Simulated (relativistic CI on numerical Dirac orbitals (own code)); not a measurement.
Method of calculation: Dirac equation for one electron, model QED (radiative potential, 1s self-energy scaled to tabulated hydrogen-like ionisation energies) (own radial code, finite nucleus).

CI space: 1s, 2s, 2p, 3s, 3p, 3d, 4s, 4p, 4d, 4f, 5s, 5p, 5d, 5f, 5g, 6s, 6p, 6d. Levels of other configurations are missing.

Outline of the computed level scheme of Th XC. Lowest level of each configuration: 1s 2S_1/2 at 0 eV; 2p 2P°_1/2 at 92819 eV; 2s 2S_1/2 at 92883 eV; 3p 2P°_1/2 at 111316 eV; 3s 2S_1/2 at 111335 eV; 3d 2D_3/2 at 112538 eV; 4p 2P°_1/2 at 117607 eV; 4s 2S_1/2 at 117615 eV; 4d 2D_3/2 at 118116 eV.

Some strong electric-dipole decays among the lowest 14 levels: 2p 2P°_1/2 → 1s 2S_1/2 (4.3e+16 s⁻¹); 2p 2P°_3/2 → 1s 2S_1/2 (3.6e+16 s⁻¹); 3p 2P°_3/2 → 1s 2S_1/2 (1.0e+16 s⁻¹); 3p 2P°_1/2 → 1s 2S_1/2 (9.7e+15 s⁻¹); 4p 2P°_3/2 → 1s 2S_1/2 (4.3e+15 s⁻¹); 3d 2D_3/2 → 2p 2P°_1/2 (4.2e+15 s⁻¹); 3d 2D_5/2 → 2p 2P°_3/2 (4.2e+15 s⁻¹); 4p 2P°_1/2 → 1s 2S_1/2 (3.6e+15 s⁻¹).

Cost: a run of the calculation behind this needed 2 s on one thread (processor not recorded).
